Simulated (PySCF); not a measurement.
Two species compared at the same levels of theory.

First species: BMe2(NH2), C2H8BN.
SMILES: `CB(C)N`

Second species: Ag(PMe2H)H, C₂H₈AgP (singlet state).
SMILES: `[H][Ag]<-[PH](C)C`

Levels: B3LYP/def2-SVPD for HOMO energy, LUMO energy, HOMO–LUMO gap and static isotropic polarisability; TDDFT B3LYP/def2-SVPD for lowest singlet excitation; TDA B3LYP/def2-SVPD for lowest triplet excitation (Tamm–Dancoff); ΔSCF B3LYP/def2-SVPD for vertical ionisation energy. Geometries: PBE0-D3(BJ)/def2-SVP. Each structure is a single optimised conformer of the isolated species (atoms past krypton carry core potentials, spin–orbit coupling is left out). Electronic properties by PySCF.

Task: Which of the two has the higher static isotropic polarisability, and by how much?

Result: The second: 89.6 au against 50.5 au, a difference of 39.1 au.

Task: Which of the two has the higher S1 energy, and by how much?

Result: The first: 6.90 eV against 4.37 eV, a difference of 2.53 eV.

Task: Which has the higher HOMO energy?

Result: The second: -5.77 eV against -7.89 eV, a difference of 2.12 eV.

Task: Which has the higher HOMO–LUMO gap?

Result: The first: 7.93 eV against 5.06 eV, a difference of 2.87 eV.

Task: Which of the two has the higher T1 energy, and by how much?

Result: The first: 6.57 eV against 3.97 eV, a difference of 2.60 eV.

Task: Which of the two has the higher LUMO energy, and by how much?

Result: The first: 0.04 eV against -0.71 eV, a difference of 0.75 eV.

Task: Which has the higher vertical ionisation energy?

Result: The first: 10.49 eV against 8.12 eV, a difference of 2.37 eV.

On the first: The ΔSCF ionisation energy exceeds −ε(HOMO) by 2.60 eV with B3LYP. The polarisability is 7.49 Å³ as a volume (1 au = 0.148185 Å³), or 1.58 au for each of the 32 electrons.

On the second: The principal polarisabilities are 76.2, 85.7 and 107.0 au; their mean is the isotropic value. The vertical singlet–triplet gap S1 − T1 is 0.40 eV (TDDFT singlet less Tamm–Dancoff triplet; S1: HOMO→LUMO, weight 0.98; T1: HOMO→LUMO, weight 0.93). Atoms past krypton carry effective core potentials; spin–orbit coupling is left out.

Cost: of two timed runs behind this (TDDFT B3LYP/def2-SVPD; inputs of 12 atoms), the shorter took 25 s of wall time and the longer 50 s, on one thread of Arm Neoverse V2 (where recorded). Some hosts were shared with other jobs, which can slow a run.
